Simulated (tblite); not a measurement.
Parent: `[Cl:1][SiH2:2][CH2:3][CH:4]1[CH2:5][CH2:6]1` with Cl1–Si2–C3–C4 62°, Si2–C3–C4–C5 82°, C4H9ClSi.

Computed geometry: GFN2-xTB, gas phase. One conformer each, not checked by frequencies here.

```tsv
coordinate of the parent	value
Cl1–Si2	2.018 Å
Si2–C3	1.905 Å
C3–C4	1.512 Å
C4–C5	1.497 Å
C5–C6	1.500 Å
C4–C6	1.499 Å
Cl1–Si2–C3	108.6°
Si2–C3–C4	112.6°
C3–C4–C5	119.8°
C3–C4–C6	120.1°
C5–C4–C6	60.1°
C4–C5–C6	60.0°
C4–C6–C5	59.9°
```

Question: How does the shared frame change in `[CH3:1][C:2](=[O:3])[O:4][Si@@H:5]([Cl:6])[CH2:7][CH:8]1[CH2:9][CH2:10]1` with C1–C2–O4–Si5 179°, C2–O4–Si5–Cl6 -177°, O4–Si5–C7–C8 -50°, Si5–C7–C8–C9 155°, C6H11ClO2Si? Atoms pair as Cl1 = Cl6, Si2 = Si5, C3 = C7, C4 = C8, C5 = C10, C6 = C9 (parent first).

Answer: 
```json
{"parent": "Cl1–Si2", "relative": "Cl6–Si5", "value in the relative": "2.003 Å", "change": "-0.015"}
{"parent": "Si2–C3", "relative": "Si5–C7", "value in the relative": "1.904 Å", "change": "-0.001"}
{"parent": "C3–C4", "relative": "C7–C8", "value in the relative": "1.516 Å", "change": "+0.004"}
{"parent": "C4–C5", "relative": "C8–C10", "value in the relative": "1.498 Å", "change": "+0.001"}
{"parent": "C5–C6", "relative": "C10–C9", "value in the relative": "1.500 Å", "change": "0.000"}
{"parent": "C4–C6", "relative": "C8–C9", "value in the relative": "1.499 Å", "change": "0.000"}
{"parent": "Cl1–Si2–C3", "relative": "Cl6–Si5–C7", "value in the relative": "111.5°", "change": "+2.9"}
{"parent": "Si2–C3–C4", "relative": "Si5–C7–C8", "value in the relative": "112.9°", "change": "+0.3"}
{"parent": "C3–C4–C5", "relative": "C7–C8–C10", "value in the relative": "119.8°", "change": "0.0"}
{"parent": "C3–C4–C6", "relative": "C7–C8–C9", "value in the relative": "119.7°", "change": "-0.4"}
{"parent": "C5–C4–C6", "relative": "C10–C8–C9", "value in the relative": "60.1°", "change": "0.0"}
{"parent": "C4–C5–C6", "relative": "C8–C10–C9", "value in the relative": "60.0°", "change": "0.0"}
{"parent": "C4–C6–C5", "relative": "C8–C9–C10", "value in the relative": "59.9°", "change": "0.0"}
```

Of the parent's bonds, Cl1–Si2 changes most (-0.015 Å). Bonds of the relative outside the shared frame: C1–C2 1.500, C2=O3 1.200, C2–O4 1.333, O4–Si5 1.661 Å. Point group C1 → C1.

Question: How does the shared frame change in `[Cl:1][Si@H:2]([CH2:3][CH:4]1[CH2:5][CH2:6]1)[CH:7]1[CH2:8][CH2:9]1` with Cl1–Si2–C3–C4 180°, Si2–C3–C4–C5 -154°, Cl1–Si2–C7–C8 -150°, C7H13ClSi? Atoms pair as Cl1 = Cl1, Si2 = Si2, C3 = C3, C4 = C4, C5 = C6, C6 = C5 (parent first).

Answer: 
| parent | relative | value in the relative | change |
| --- | --- | --- | --- |
| Cl1–Si2 | Cl1–Si2 | 2.030 Å | +0.012 |
| Si2–C3 | Si2–C3 | 1.906 Å | +0.001 |
| C3–C4 | C3–C4 | 1.510 Å | -0.002 |
| C4–C5 | C4–C6 | 1.497 Å | 0.000 |
| C5–C6 | C6–C5 | 1.500 Å | 0.000 |
| C4–C6 | C4–C5 | 1.499 Å | 0.000 |
| Cl1–Si2–C3 | Cl1–Si2–C3 | 108.6° | 0.0 |
| Si2–C3–C4 | Si2–C3–C4 | 112.5° | -0.1 |
| C3–C4–C5 | C3–C4–C6 | 119.7° | -0.1 |
| C3–C4–C6 | C3–C4–C5 | 120.3° | +0.2 |
| C5–C4–C6 | C6–C4–C5 | 60.1° | 0.0 |
| C4–C5–C6 | C4–C6–C5 | 60.0° | 0.0 |
| C4–C6–C5 | C4–C5–C6 | 59.9° | 0.0 |

Of the parent's bonds, Cl1–Si2 changes most (+0.012 Å). Bonds of the relative outside the shared frame: Si2–C7 1.885, C7–C8 1.505, C8–C9 1.490, C7–C9 1.505 Å. Point group C1 → C1.

Question: How does the shared frame change in `[CH2:1]=[C:2]([CH3:3])[Si@H:4]([Cl:5])[CH2:6][CH:7]1[CH2:8][CH2:9]1` with C1–C2–Si4–Cl5 31°, C2–Si4–C6–C7 -62°, Si4–C6–C7–C8 154°, C7H13ClSi? Atoms pair as Cl1 = Cl5, Si2 = Si4, C3 = C6, C4 = C7, C5 = C9, C6 = C8 (parent first).

Answer: 
| parent | relative | value in the relative | change |
| --- | --- | --- | --- |
| Cl1–Si2 | Cl5–Si4 | 2.031 Å | +0.013 |
| Si2–C3 | Si4–C6 | 1.910 Å | +0.005 |
| C3–C4 | C6–C7 | 1.510 Å | -0.002 |
| C4–C5 | C7–C9 | 1.498 Å | +0.001 |
| C5–C6 | C9–C8 | 1.499 Å | -0.001 |
| C4–C6 | C7–C8 | 1.499 Å | 0.000 |
| Cl1–Si2–C3 | Cl5–Si4–C6 | 107.5° | -1.1 |
| Si2–C3–C4 | Si4–C6–C7 | 113.6° | +1.0 |
| C3–C4–C5 | C6–C7–C9 | 119.9° | +0.1 |
| C3–C4–C6 | C6–C7–C8 | 119.7° | -0.4 |
| C5–C4–C6 | C9–C7–C8 | 60.0° | -0.1 |
| C4–C5–C6 | C7–C9–C8 | 60.0° | 0.0 |
| C4–C6–C5 | C7–C8–C9 | 59.9° | 0.0 |

Of the parent's bonds, Cl1–Si2 changes most (+0.013 Å). Bonds of the relative outside the shared frame: C1=C2 1.327, C2–C3 1.500, C2–Si4 1.894 Å. Point group C1 → C1.

Question: How does the shared frame change in `[Cl:1][CH2:2][Si@H:3]([Cl:4])[CH2:5][CH:6]1[CH2:7][CH2:8]1` with Cl1–C2–Si3–Cl4 -179°, C2–Si3–C5–C6 58°, Si3–C5–C6–C7 -157°, C5H10Cl2Si? Atoms pair as Cl1 = Cl4, Si2 = Si3, C3 = C5, C4 = C6, C5 = C8, C6 = C7 (parent first).

Answer: 
```json
{"parent": "Cl1–Si2", "relative": "Cl4–Si3", "value in the relative": "2.023 Å", "change": "+0.005"}
{"parent": "Si2–C3", "relative": "Si3–C5", "value in the relative": "1.906 Å", "change": "+0.001"}
{"parent": "C3–C4", "relative": "C5–C6", "value in the relative": "1.514 Å", "change": "+0.002"}
{"parent": "C4–C5", "relative": "C6–C8", "value in the relative": "1.498 Å", "change": "+0.001"}
{"parent": "C5–C6", "relative": "C8–C7", "value in the relative": "1.499 Å", "change": "-0.001"}
{"parent": "C4–C6", "relative": "C6–C7", "value in the relative": "1.499 Å", "change": "0.000"}
{"parent": "Cl1–Si2–C3", "relative": "Cl4–Si3–C5", "value in the relative": "110.3°", "change": "+1.7"}
{"parent": "Si2–C3–C4", "relative": "Si3–C5–C6", "value in the relative": "113.1°", "change": "+0.5"}
{"parent": "C3–C4–C5", "relative": "C5–C6–C8", "value in the relative": "119.7°", "change": "-0.1"}
{"parent": "C3–C4–C6", "relative": "C5–C6–C7", "value in the relative": "119.6°", "change": "-0.5"}
{"parent": "C5–C4–C6", "relative": "C8–C6–C7", "value in the relative": "60.0°", "change": "-0.1"}
{"parent": "C4–C5–C6", "relative": "C6–C8–C7", "value in the relative": "60.0°", "change": "0.0"}
{"parent": "C4–C6–C5", "relative": "C6–C7–C8", "value in the relative": "59.9°", "change": "0.0"}
```

Of the parent's bonds, Cl1–Si2 changes most (+0.005 Å). Bonds of the relative outside the shared frame: Cl1–C2 1.786, C2–Si3 1.916 Å. Point group C1 → C1.

Question: How does the shared frame change in `[Cl:1][CH:2]([Cl:3])[Si@H:4]([Cl:5])[CH2:6][CH:7]1[CH2:8][CH2:9]1` with Cl1–C2–Si4–Cl5 -171°, C2–Si4–C6–C7 -177°, Si4–C6–C7–C8 154°, C5H9Cl3Si? Atoms pair as Cl1 = Cl5, Si2 = Si4, C3 = C6, C4 = C7, C5 = C9, C6 = C8 (parent first).

Answer: 
| parent | relative | value in the relative | change |
| --- | --- | --- | --- |
| Cl1–Si2 | Cl5–Si4 | 2.009 Å | -0.009 |
| Si2–C3 | Si4–C6 | 1.899 Å | -0.006 |
| C3–C4 | C6–C7 | 1.513 Å | +0.001 |
| C4–C5 | C7–C9 | 1.497 Å | 0.000 |
| C5–C6 | C9–C8 | 1.500 Å | 0.000 |
| C4–C6 | C7–C8 | 1.499 Å | 0.000 |
| Cl1–Si2–C3 | Cl5–Si4–C6 | 111.4° | +2.8 |
| Si2–C3–C4 | Si4–C6–C7 | 112.5° | -0.1 |
| C3–C4–C5 | C6–C7–C9 | 119.6° | -0.2 |
| C3–C4–C6 | C6–C7–C8 | 119.7° | -0.4 |
| C5–C4–C6 | C9–C7–C8 | 60.1° | 0.0 |
| C4–C5–C6 | C7–C9–C8 | 60.0° | 0.0 |
| C4–C6–C5 | C7–C8–C9 | 59.9° | 0.0 |

Of the parent's bonds, Cl1–Si2 changes most (-0.009 Å). Bonds of the relative outside the shared frame: Cl1–C2 1.776, C2–Cl3 1.778, C2–Si4 1.934 Å. Point group C1 → C1.

Timing: 6 timed runs behind this (GFN2-xTB geometry optimisation; inputs of 15 to 22 atoms) took 0.34 to 2.5 s of wall time each (median 0.69 s), on one thread of Arm Neoverse N1 or Arm Neoverse V2. The hosts were shared with other jobs.
